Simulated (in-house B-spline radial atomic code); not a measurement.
Inner levels of darmstadtium as electrons are removed. A shift is the extra binding of the orbital against the neutral atom ([Rn] 5f14 6d9 7s1). The density at the nucleus is averaged over the nuclear charge. Computed with an all-electron radial atomic-structure program (B-spline basis): Dirac-Hartree-Fock, average of the configuration, finite nuclei.

For ions that NIST doesn't list, the configuration is carried over from the isoelectronic series.

```csv
ion,configuration,shift of 4d3/2 (eV),shift of 3d3/2 (eV),shift of 3s1/2 (eV),radius of 4d3/2 (bohr),radius of 3d3/2 (bohr),radius of 3s1/2 (bohr),Σ<r²> (bohr²),change of density at nucleus (bohr⁻³)
Ds52+,[Kr] 4d10 4f12,2063.03,2218.7,2216.31,0.25566,0.10637,0.1099,2.4508,-91143.7
Ds53+,[Kr] 4d10 4f11,2149.65,2325.1,2323.38,0.25443,0.1063,0.10987,2.3588,-88552
Ds54+,[Kr] 4d10 4f10,2237.13,2432.86,2431.8,0.25319,0.10623,0.10984,2.2693,-85889.1
Ds55+,[Kr] 4d10 4f9,2325.46,2541.95,2541.58,0.25196,0.10616,0.10981,2.1822,-83155
Ds56+,[Kr] 4d10 4f8,?,?,?,?,?,?,?,?
Ds57+,[Kr] 4d10 4f7,2504.7,2764.14,2765.15,0.24953,0.10602,0.10974,2.0146,-77472.9
Ds58+,[Kr] 4d10 4f6,2595.59,2877.23,2878.94,0.24832,0.10594,0.1097,1.9341,-74524.7
Ds59+,[Kr] 4d10 4f5,?,?,?,?,?,?,?,?
Ds60+,[Kr] 4d10 4f4,?,?,?,?,?,?,?,?
Ds61+,[Kr] 4d10 4f3,2873.34,3224.39,3228.23,0.24472,0.10569,0.10958,1.7045,-65250.2
```

Question: Fill in the row of Ds56+.

Answer: shift of 4d3/2 (eV): 2414.66; shift of 3d3/2 (eV): 2652.38; shift of 3s1/2 (eV): 2652.69; radius of 4d3/2 (bohr): 0.25074; radius of 3d3/2 (bohr): 0.10609; radius of 3s1/2 (bohr): 0.10978; Σ<r²> (bohr²): 2.0973; change of density at nucleus (bohr⁻³): -80349.6.

Question: Fill in the row of Ds59+.

Answer: shift of 4d3/2 (eV): 2687.33; shift of 3d3/2 (eV): 2991.64; shift of 3s1/2 (eV): 2994.05; radius of 4d3/2 (bohr): 0.24711; radius of 3d3/2 (bohr): 0.10586; radius of 3s1/2 (bohr): 0.10966; Σ<r²> (bohr²): 1.8556; change of density at nucleus (bohr⁻³): -71504.9.

Question: Fill in the row of Ds60+.

Answer: shift of 4d3/2 (eV): 2779.91; shift of 3d3/2 (eV): 3107.36; shift of 3s1/2 (eV): 3110.48; radius of 4d3/2 (bohr): 0.24591; radius of 3d3/2 (bohr): 0.10578; radius of 3s1/2 (bohr): 0.10962; Σ<r²> (bohr²): 1.7791; change of density at nucleus (bohr⁻³): -68413.3.

Cost: 11 timed runs behind this took 0.55 to 2.9 s of wall time each (median 0.89 s), on one thread (processor not recorded).
